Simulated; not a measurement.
SiC₃, relaxed as a triplet with UKS PBE-D4/def2-TZVP, starting from the PBE-D4/def2-TZVP geometry of the neutral singlet. Force threshold 0.02 eV/Å.

The relaxation made no stability test and no search for a lower SCF solution. At PBE-D4/def2-TZVP a singlet of charge 0 lies 0.62 eV below the triplet, each at its own geometry. The structure comes from a short search, and lower isomers may exist.

Start:

```
atom   x (Å)   y (Å)   z (Å)
 Si1  -0.290   1.520  -0.334
  C2  -0.057   0.034   0.749
  C3   0.099  -0.255  -0.701
  C4   0.248  -1.298   0.285
```

Problem. Estimate the energy that the relaxation releases and the steps that it takes.

Solution. 5.0 kcal/mol, in 6 steps; 4.6 s on 4 threads of Arm Neoverse V2 on a shared host. No frequencies were taken in this run, so the end may be a saddle point.

Problem. Does the start keep its bonding and symmetry?

Solution. By distances, no bond broke or formed. The bond that changes most is C2–C4, from 1.44 to 1.37 Å (atoms count from 1). Point group C2v at the start, C2v at the end, both within 0.05 Å.

Problem. Predict the relaxed structure.

Solution. 
```xyz
4

Si   -0.296    1.548   -0.340
C    -0.051   -0.003    0.769
C     0.108   -0.296   -0.703
C     0.238   -1.248    0.274
```
Bond lengths: 3 × C–C 1.37 to 1.51 Å; 2 × C–Si 1.92 Å.
